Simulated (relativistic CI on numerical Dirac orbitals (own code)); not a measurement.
Sensitivity of the levels of Md LXXXV to α and to the nuclear radius

Calculated at this level of theory: Dirac-Coulomb-Breit CI, orbitals from a KLI potential per configuration, derivatives by finite differences, unscaled Slater integrals, QED left out (own radial code, finite nucleus).

Configurations in the expansion (outside the closed core [Ne]): 3s²3p⁵, 3s²3p⁴3d, 3s3p⁶, 3s3p⁵3d, 3s3p⁴3d², 3p⁶3d, 3p⁵3d², 3p⁴3d³. Double excitations out of closed p, d and f shells are left out; levels of such configurations are missing from the list, as are those of other unlisted configurations, and high levels can miss mixing partners.

With x = (α/α₀)² − 1 an excitation energy changes as ω = ω₀ + qx; K = 2q/ω₀ is the relative enhancement. Terms are leading LS components, so labels can repeat. The field-shift factor is F = δν/δ⟨r²⟩ for the transition from the lowest level.

Lowest level 3s²3p⁵ ²P°3/2.

```
         Level  ω₀ (cm⁻¹)   q (cm⁻¹)  F (GHz/fm²)
3s²3p⁴3d ²D3/2    2856715     341200          211
3s²3p⁴3d ⁴D5/2    2940682     339000          219
3s²3p⁴3d ⁴P1/2    2951538     349300          180
3s²3p⁴3d ²F7/2    2954364     311300          224
3s²3p⁴3d ²D3/2    3222147     353600          239
3s²3p⁴3d ²F7/2    5542420  3.121e+06          560
3s²3p⁴3d ⁴F9/2    5561015  3.108e+06          581
3s²3p⁴3d ²P1/2    5682926  3.162e+06          435
3s²3p⁴3d ²D5/2    5926376  3.154e+06          572
3s²3p⁴3d ²P3/2    6016556  3.165e+06          576
3s²3p⁴3d ²D5/2    6070734  3.167e+06          540
 3s²3p⁵ ²P°1/2   13389804  2.058e+07       -17900
   3s3p⁶ ²S1/2   15968862  2.121e+07       -63800
```

At this charge energies of transitions that change n are usually good to better than 1 %, and those within a shell (Δn = 0) to a few per cent.

Q: Which transition from the lowest level has the largest |K|?

A: 3s²3p⁵ ²P°1/2 at 13389804 cm⁻¹, K = 3.07.
